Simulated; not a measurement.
Program: an electronic-structure code.

input.yaml

```yaml
crystal:
  periodic: [false, false, false]
  atoms:
    - { symbol: W, position_ang: [0.025655, 0.092257, 0.370608] }
    - { symbol: Cl, position_ang: [-0.64385, 0.253998, 2.541237] }
    - { symbol: H, position_ang: [1.440764, -0.945399, 0.485232] }
    - { symbol: H, position_ang: [-0.701265, 1.531114, -0.338965] }
    - { symbol: H, position_ang: [-1.459011, -0.257361, -0.409277] }
    - { symbol: H, position_ang: [-0.356444, -1.540784, 0.023019] }
    - { symbol: F, position_ang: [0.825595, 0.21069, -1.362533] }
    - { symbol: "N", position_ang: [1.745874, 1.70163, 0.814529] }
    - { symbol: H, position_ang: [2.493835, 1.413545, 0.165253] }
    - { symbol: Si, position_ang: [1.240695, 3.428595, 0.523496] }
    - { symbol: H, position_ang: [0.968203, 3.560924, -0.933397] }
    - { symbol: H, position_ang: [0.049226, 3.688022, 1.379972] }
    - { symbol: H, position_ang: [2.363983, 4.342065, 0.929776] }
    - { symbol: H, position_ang: [2.129941, 1.550205, 1.759152] }
basis:
  gaussian: { orbitals: def2-SVP }
hamiltonian:
  xc: blyp
  dispersion: d4
neb:
  order_check: false
  images: 7
  f_tol: 0.05
  max_iterations: 8
  spring: 0.1
  final_atoms:
    - { symbol: W, position_ang: [0.025655, 0.092257, 0.370608] }
    - { symbol: Cl, position_ang: [-0.64385, 0.253998, 2.541237] }
    - { symbol: H, position_ang: [1.440764, -0.945399, 0.485232] }
    - { symbol: H, position_ang: [-0.701265, 1.531114, -0.338965] }
    - { symbol: H, position_ang: [-1.459011, -0.257361, -0.409277] }
    - { symbol: H, position_ang: [-0.356444, -1.540784, 0.023019] }
    - { symbol: F, position_ang: [0.825595, 0.21069, -1.362533] }
    - { symbol: "N", position_ang: [1.745874, 1.70163, 0.814529] }
    - { symbol: H, position_ang: [2.493835, 1.413545, 0.165253] }
    - { symbol: Si, position_ang: [1.240695, 3.428595, 0.523496] }
    - { symbol: H, position_ang: [0.968203, 3.560924, -0.933397] }
    - { symbol: H, position_ang: [0.049226, 3.688022, 1.379972] }
    - { symbol: H, position_ang: [2.363983, 4.342065, 0.929776] }
    - { symbol: H, position_ang: [2.129941, 1.550205, 1.759152] }
  initial_path: idpp
```

Run as:

```bash
$ dft run input.yaml --threads 4 --pin off --max-ram 5120MiB --backend cpu --events-out ev --progress --plain --runs-dir out
```

Problem. What does the program answer?

Solution. The input was rejected before any iteration.

```
Error: invalid value for `neb.final_atoms`: is identical to crystal.atoms — the two endpoints must differ for a path to exist
```

Time and hardware: the BLYP-D4/def2-SVP path search behind this (14 atoms in its input) lasted 0.03 s of wall time on 4 threads of Arm Neoverse V2. The host was shared with other jobs. The program was a development build.
